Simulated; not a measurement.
Correlation energies from several functionals, in hartree. Species: B+ [He] 2s2; Mc [Rn] 5f14 6d10 7s2 7p3; Ga3+ [Ar] 3d10; F2+ [He] 2s2 2p3; Zn+ [Ar] 3d10 4s1. Calculated with a radial shooting solver on a logarithmic mesh with Libxc functionals: non-relativistic Kohn-Sham, PBE, spin-polarised, spherical densities, point nucleus. Every spin shell is full or empty, so the densities are truly spherical. Functionals are evaluated on that one density, not self-consistently.

functional	B+	Mc	Ga3+	F2+	Zn+
PW92	-0.25217	-12.518	-2.6247	-0.48652	-2.6072
VWN5	-0.25314	-12.566	-2.6373	-0.48934	-2.6198
PZ	-0.25197	-12.535	-2.6205	-0.47839	-2.6023
Wigner	-0.19358	-6.1785	-1.5079	-0.27791	-1.5241
Chachiyo	-0.24653	-12.395	-2.5864	-0.47055	-2.5672
PBE	-0.091891	-7.6186	-1.3861	-0.19438	-1.3756
PBEsol	-0.11270	-8.4608	-1.5834	-0.23476	-1.5761
LYP	-0.10693	-6.3906	-1.3899	-0.21837	-1.3971
P86	-0.10104	-8.5161	-1.5686	-0.21431	-1.5603
PW91	-0.10277	-8.1368	-1.5068	-0.21806	-1.4945
OP (B88)	-0.11254	-6.3060	-1.3566	-0.22042	-1.3488
SCAN	-0.091128	-7.6690	-1.3840	-0.19598	-1.3913
r2SCAN	-0.091379	-7.6711	-1.3917	-0.19733	-1.3992

Timing: 5 timed runs behind this needed 0.06 to 0.26 s of wall time each (median 0.11 s), on one thread (processor not recorded).
